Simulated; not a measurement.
CH7AlBN. The species carries charge 0 and has multiplicity 1. The bonds changed during the relaxation, so this is another structure than the one it started from.

```xyz
11

N     0.3255   -1.8999    0.3269
C     0.0163   -0.6054    0.5919
B     0.8531    0.5778    0.3358
Al   -0.7445    1.3492   -0.7956
H     1.1843   -2.1085   -0.1514
H    -0.3921   -2.5997    0.2746
H    -0.9519   -0.5090    1.0851
H     0.3829    1.6433    0.7858
H     1.9489    0.5996   -0.1398
H    -0.3972    2.1918   -2.0979
H    -2.2252    1.3608   -0.2155
```

Q: What are the harmonic wavenumbers in cm⁻¹ at PBE0-D4/def2-TZVP (finite differences of forces, unscaled)? (An estimate is asked.)

A: Computed: 96, 241, 251, 332, 386, 449, 514, 554, 585, 694, 754, 810, 859, 960, 1016, 1161, 1217, 1321, 1517, 1661, 1899, 1909, 2261, 2629, 3132, 3617, 3732.

Q: Is this a minimum?

A: Yes, all 27 modes are real.

Q: Give the ideal-gas thermochemistry at 298.15 K and 1 bar (rigid rotor, harmonic oscillator; point group C1, symmetry number 1).

A: Zero-point energy 206.7 kJ/mol; H(298) − E = 226.4 kJ/mol; entropy 322.9 J/(mol·K), of which translation 162.0, rotation 106.4, vibration 54.5; G(298) − E = 130.2 kJ/mol. Modes under 100 cm⁻¹ are hindered rotations or soft bends, so the harmonic entropy is rough.

Q: And at 400, 500, 600, 800 and 1000 K?

A: 
| T (K) | H − E (kJ/mol) | S (J/mol/K) | G − E (kJ/mol) |
| --- | --- | --- | --- |
| 400 | 238.5 | 357.6 | 95.5 |
| 500 | 252.4 | 388.5 | 58.2 |
| 600 | 268.0 | 416.8 | 17.9 |
| 800 | 302.7 | 466.7 | -70.6 |
| 1000 | 341.3 | 509.6 | -168.3 |

Wall times of runs on this molecule (11 atoms): PBE0-D4/def2-TZVP relaxation, 51 s; PBE0-D4/def2-TZVP vibrational analysis, 3 min. They ran on 2 threads of Arm Neoverse V1. The hosts were shared, and the program was a development build.
